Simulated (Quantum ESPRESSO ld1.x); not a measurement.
All-electron atom: Po+ in [Hg] 6p3. Method: scalar-relativistic Kohn-Sham, LDA (Slater exchange, Perdew-Wang correlation), spin-polarised, spherical densities, point nucleus; open shells are filled with parallel spins first; computed with ld1.x of Quantum ESPRESSO 7.5.

Radial electron density D(r) = 4 pi r^2 rho(r):

r (bohr)  D(r) (e/bohr)   spin D(r)
0.001731          29.37   -0.000114
0.002016          35.56   -0.000128
0.002347          42.73   -0.000136
0.002732          50.86   -0.000134
0.00318           59.89   -0.000112
0.003702          69.66  -0.0000552
0.00431           79.86   0.0000584
0.005018          90.05    0.000263
0.005841          99.64    0.000609
0.0068            107.9     0.00117
0.007916          114.1     0.00204
0.009216          117.6     0.00335
0.01073           118.0     0.00526
0.01249           115.6     0.00793
0.01454           111.2      0.0115
0.01693           106.7      0.0160
0.01971           104.5      0.0214
0.02294           106.9      0.0269
0.02671           115.2      0.0317
0.03109           128.8      0.0342
0.0362            144.3      0.0327
0.04214           156.6      0.0258
0.04905           160.4      0.0142
0.05711           153.8     0.00132
0.06648           140.3    -0.00642
0.0774            128.4    -0.00185
0.0901            126.7      0.0175
0.1049            136.3      0.0438
0.1221            148.5      0.0596
0.1422            149.6      0.0494
0.1655            133.0      0.0181
0.1927            107.0    -0.00292
0.2243            89.00      0.0194
0.2611            89.03      0.0776
0.304             99.27       0.115
0.3539            102.3      0.0824
0.412             88.95      0.0126
0.4796            65.47     0.00631
0.5583            44.72       0.118
0.65              33.45       0.264
0.7567            29.14       0.289
0.8809            26.02       0.140
1.026             21.20     -0.0345
1.194             15.43    -0.00514
1.39              10.45       0.335
1.618             7.029       0.871
1.884             4.895        1.35
2.193             3.471        1.56
2.553             2.371        1.43
2.972             1.476        1.07
3.46             0.8009       0.652
4.028            0.3661       0.322
4.689            0.1364       0.126
5.459           0.04006      0.0383
6.355          0.008955     0.00875
7.398          0.001466     0.00145
8.612         0.0001680    0.000167

D(r) has 4 maxima, at r = 0.0101, 0.0479, 0.133, 0.340 bohr, and minima at 0.0199, 0.0852, 0.241 bohr, inside which lie 1.87, 10.94, 30.06 electrons.

Cost: the run behind this took 0.95 s on one thread of Intel Xeon at 2.6 GHz. The host was shared with other jobs, which can slow a run.
